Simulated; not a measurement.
Born–Oppenheimer molecular dynamics of CH7BrGe (10 atoms, charge 0, multiplicity 1). It starts at the highest image of a converged band. Of that band: A vibrational analysis at the climbing image gives one clearly imaginary mode, 946i cm⁻¹, and a faint second one (27i cm⁻¹) that may be numerical noise or a soft torsion: probably a first-order saddle point.

Method: RKS BLYP-D4/def2-SVP.

```yaml
ensemble: NVE (velocity Verlet)
time_step: 0.5 fs
steps_asked: 200
starting_velocities_drawn_for: 300 K
seed: 5232
```

First frame:

```xyz
10
Properties=species:S:1:pos:R:3
Ge -0.318 -0.750 -0.026
Br 2.554 -0.373 -0.411
H -0.128 -1.816 -1.132
H -1.408 -1.296 0.961
C -0.652 1.130 -0.484
H 1.426 -0.594 1.119
H 0.689 -0.724 1.657
H -1.702 1.219 -0.832
H -0.515 1.754 0.418
H 0.053 1.449 -1.270
```

Q: How far do the bonds stretch over the last three quarters of this one trajectory? (Pairs bonded in most of those frames.)

A: 
```json
{"bond": "Ge1–H3", "mean (Å)": "1.548", "spread (Å)": "0.027", "shortest": "1.51", "longest": "1.60"}
{"bond": "Ge1–H4", "mean (Å)": "1.568", "spread (Å)": "0.013", "shortest": "1.55", "longest": "1.61"}
{"bond": "Ge1–C5", "mean (Å)": "2.003", "spread (Å)": "0.038", "shortest": "1.94", "longest": "2.05"}
{"bond": "Ge1–H7", "mean (Å)": "1.604", "spread (Å)": "0.119", "shortest": "1.41", "longest": "1.76"}
{"bond": "Br2–H6", "mean (Å)": "1.468", "spread (Å)": "0.080", "shortest": "1.34", "longest": "1.59"}
{"bond": "C5–H8", "mean (Å)": "1.110", "spread (Å)": "0.016", "shortest": "1.08", "longest": "1.14"}
{"bond": "C5–H9", "mean (Å)": "1.111", "spread (Å)": "0.028", "shortest": "1.07", "longest": "1.16"}
{"bond": "C5–H10", "mean (Å)": "1.109", "spread (Å)": "0.007", "shortest": "1.10", "longest": "1.12"}
```

Mean temperature of the second half: 1269 K. The conserved energy stayed within 0.22 meV per atom of its start (net change -0.022 meV per atom), so the integration is sound. The system heated up, since it started high on the potential surface and ran downhill. A run of 0.1 ps of so small a system gives no equilibrium averages. The orbitals stay closed-shell, which can raise the energy where a bond breaks towards radicals; this wasn't checked here.

Time of the run: 7.5 min on 2 threads of Arm Neoverse V1 (shared host), peak memory 0.16 GiB.
